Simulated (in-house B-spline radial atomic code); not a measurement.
Ionisation energies with and without relativity, with size and susceptibility from the Dirac run. Dirac energy differences include first-order Breit, QED and recoil terms. NIST's values go from ground level to ground level; the uncertainty of those that are theory runs from under 0.1 % in few-electron ions to several per cent in heavy many-electron ones. Computed with a radial B-spline atomic code at the basis-set limit: non-relativistic Hartree-Fock and Dirac-Hartree-Fock, averages of the configuration (point nuclei without relativity, finite nuclei with it).

For ions that NIST doesn't list, the configuration is carried over from the isoelectronic series.

| ion | configuration | configuration after | ionisation non-relativistic (eV) | ionisation Dirac Breit and QED (eV) | tabulated value (eV) | radius at density 0.001 (bohr) | diamagnetic susceptibility (10⁻⁶ cm³/mol) |
| --- | --- | --- | --- | --- | --- | --- | --- |
| O2+ | [He] 2s2 2p2 | [He] 2s2 2p1 | 53.17 | 53.16 | 54.93554 | 2.552 | -4.0158 |
| Mg2+ | [He] 2s2 2p6 | [He] 2s2 2p5 | ? | ? | ? | ? | ? |
| Mn2+ | [Ar] 3d5 | [Ar] 3d4 | ? | ? | ? | ? | ? |
| Zn2+ | [Ar] 3d10 | [Ar] 3d9 | 37.48 | 37.15 | 39.7233 | 2.785 | -11.669 |
| Se2+ | [Ar] 3d10 4s2 4p2 | [Ar] 3d10 4s2 4p1 | 30.16 | 30.20 | 31.697 | 3.604 | -19.161 |
| Nb2+ | [Kr] 4d3 | [Kr] 4d2 | ? | ? | ? | ? | ? |
| Sn2+ | [Kr] 4d10 5s2 | [Kr] 4d10 5s1 | 27.44 | 28.52 | 30.506 | 3.751 | -27.59 |
| Gd2+ | [Xe] 4f7 5d1 | [Xe] 4f7 | 19.56 | 18.92 | 20.54 | 3.707 | -33.677 |
| Tm2+ | [Xe] 4f13 | [Xe] 4f12 | 25.91 | 21.00 | 23.66 | 3.27 | -28.475 |
| Db2+ | [Rn] 5f14 6d2 7s1 | [Rn] 5f14 6d2 | 18.62 | 22.94 | 23.1 | 4.152 | -47.849 |
| Cn2+ | [Rn] 5f14 6d9 7s1 | [Rn] 5f14 6d7 7s2 | - | - | - | 3.771 | -48.589 |

Problem. Fill in the row of Mg2+.

Solution. ionisation non-relativistic (eV): 78.65; ionisation Dirac Breit and QED (eV): 78.61; tabulated value (eV): 80.1436; radius at density 0.001 (bohr): 2.174; diamagnetic susceptibility (10⁻⁶ cm³/mol): -3.7304.

Problem. Fill in the row of Mn2+.

Solution. ionisation non-relativistic (eV): 30.47; ionisation Dirac Breit and QED (eV): 30.26; tabulated value (eV): 33.668; radius at density 0.001 (bohr): 3.015; diamagnetic susceptibility (10⁻⁶ cm³/mol): -12.82.

Problem. Fill in the row of Nb2+.

Solution. ionisation non-relativistic (eV): 23.77; ionisation Dirac Breit and QED (eV): 23.41; tabulated value (eV): 25.04; radius at density 0.001 (bohr): 3.622; diamagnetic susceptibility (10⁻⁶ cm³/mol): -24.513.

Timing: 43 timed runs behind this took 0.02 to 2.4 s of wall time each (median 0.8 s), on one thread (processor not recorded).
